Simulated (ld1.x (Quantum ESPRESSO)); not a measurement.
Debugging a pseudopotential input (In, ld1.x (Quantum ESPRESSO) 7.5)

Command:

```bash
ld1.x < In.in > In.out
```

Input:

```
&input
   title='In', zed=49., rel=2, dft='PBE', iswitch=3, isic=1,
   config='[Kr] 4d10 5s2 5p0.5 5d-2', rel_dist='average',
   nld=5, rlderiv=2.60, eminld=-3.0, emaxld=5.0, deld=0.02
 /
 &inputp
   pseudotype=3, lpaw=.true., tm=.true., lloc=-1, rcloc=1.65,
   nlcc=.false.,
   which_augfun='PSQ', rmatch_augfun_nc=.true.,
   file_pseudopw='In.UPF', file_wfcaegen='ae.wfc', file_wfcncgen='nc.wfc', file_beta='beta', file_chi='chi', file_wfcusgen='us.wfc'
 /
5
5S  1  0   2.00   0.00  1.95  2.40  0.0
5S  1  0   0.00   4.35  1.95  2.40  0.0
5P  2  1   0.50   0.00  1.70  2.35  0.0
5P  2  1   0.00   1.90  1.70  2.35  0.0
5D  3  2  -2.00  -0.10  1.95  2.20  0.0
 &test
   configts(1)='5s2 5p0.5'
 /
```

This is an input that runs to its end, with one change: self-interaction correction asked for in a generation. The unchanged file is no sound one. The ghost test of this file was not conclusive.

Task: How does the run end?

Result: The program refuses the input: "ld1_readin: SIC available with all-electron only".

```
Program LD1 v.7.5

 %%%%%%%%%%%%%%%%%%%%%%%%%%%%%%%%%%%%%%%%%%%%%%%%%%%%%%%%%%%%%%%%%%%%%%%%%%%%%%
     Error in routine ld1_readin (1):
     SIC available with all-electron only
 %%%%%%%%%%%%%%%%%%%%%%%%%%%%%%%%%%%%%%%%%%%%%%%%%%%%%%%%%%%%%%%%%%%%%%%%%%%%%%

     stopping ...
```
